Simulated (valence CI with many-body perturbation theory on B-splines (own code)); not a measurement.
## Basis-set convergence for Bh⁴³⁺

Computed by relativistic CI+MBPT: four valence electrons over a frozen Dirac-Fock core [Kr] 4d10 4f14, a basis of 9 s, 9 p, 8 d, 6 f, 3 g, 1 h functions for each j, with the one-electron correlation potential Σ1 (screened to all orders), the two-electron term Σ2, the three-electron term Σ3, Breit, model QED; selected single and double excitations, second order for the rest, scaled by the run's own slope (own B-spline code, finite nucleus).

The last digits are not significant, and no measured levels were compared; by estimate large intervals hold to a few tenths of a per cent, small ones and those within an open d or f shell to about a per cent. The list stops below the first excitations out of the core. The start configuration was taken from a lighter ion of the sequence.

The reference run has the lowest level (5s^2 5p1/2^2) J=0 and an ionisation energy of 1886.94 eV. Its largest variational space holds 11228 state functions.

Levels are named by their leading jj configuration (3d3/2^4 stands for four electrons in 3d with j = 3/2), which in mixed levels can hold well under half, so a name can repeat and another be missing.

Changed runs:
A. basis 6 s, 6 p, 5 d, 3 f, 1 g
B. basis 5 s, 5 p, 4 d, 2 f

Excitation energies of the reference run in cm⁻¹, and shifts in cm⁻¹:

| Level | Reference | A | B |
| --- | --- | --- | --- |
| (5s^2 5p1/2 5p3/2) J=1 | 1562890 | -208 | -468 |
| (5s^2 5p1/2 5p3/2) J=2 | 1589450 | -104 | -100 |
| (5s 5p1/2^2 5p3/2) J=2 | 2372880 | -204 | -360 |
| (5s 5p1/2^2 5p3/2) J=1 | 2462060 | -45 | +104 |
| Ionisation energy (eV) | 1886.94 | -0.06 | -0.15 |

Timing: 3 timed runs behind this took 48 to 68 s of wall time each, on one thread of Intel Xeon Platinum 8559C (Emerald Rapids). The hosts were shared, so the times are rough.
